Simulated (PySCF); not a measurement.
Choosing a molecule for a target property.

Each SMILES stands for a single optimised conformer of the isolated species, non-relativistic unless stated. Electronic properties by PySCF.

The conformers computed, where there is a choice (atom-mapped SMILES and torsion angles):
- `[CH2:1]=[CH:2]/[C:3]([CH:4]=[O:5])=[CH:6]\[C:7]#[C:8][CH3:9]`: C1–C2–C3–C4 -14°, C2–C3–C4–O5 176°
- `[CH3:1][P:2](=[S:3])([CH:4]1[CH2:5][CH2:6]1)[CH:7]1[CH2:8][CH2:9]1`: C1–P2–C4–C5 -94°, C1–P2–C7–C8 86°
- `[CH3:1][c:2]1[n:3][n:4]([CH:5]([CH3:6])[CH3:7])[c:8]([Cl:9])[p:10]1`: N3–N4–C5–C6 -75°
- `[CH2:1]=[CH:2][CH2:3][P@:4]([CH3:5])(=[S:6])[C:7](=[CH2:8])[CH3:9]`: C1–C2–C3–P4 -115°, C2–C3–P4–C5 66°, C3–P4–C7–C8 112°

Question: Wanted: dipole moment below 4.2 D (PBE0/pcSseg-1) and HOMO–LUMO gap above 5 eV (PBE0/pcSseg-1), at GFN2-xTB geometries. Which candidate meets both?
A. `Cc1nn(C(C)C)c(Cl)p1`
B. `C(#C/C=C(\C=C)C=O)C`
C. `CP(=S)(C1CC1)C1CC1`
D. `C=CC[P@](C)(=S)C(=C)C`

Answer: A. Computed values:
```csv
species,dipole moment,HOMO–LUMO gap
Cc1nn(C(C)C)c(Cl)p1,2.17 D,6.08 eV
C(#C/C=C(\C=C)C=O)C,4.04 D,4.32 eV
CP(=S)(C1CC1)C1CC1,4.34 D,7.40 eV
C=CC[P@](C)(=S)C(=C)C,4.69 D,5.79 eV
```

Timing: 4 timed runs behind this (PBE0/pcSseg-1 NMR shielding; inputs of 17 to 22 atoms) took 47 s to 2.6 min of wall time each, on one thread of various Arm Neoverse and Intel Xeon processors (where recorded). Some hosts were shared with other jobs, which can slow a run.
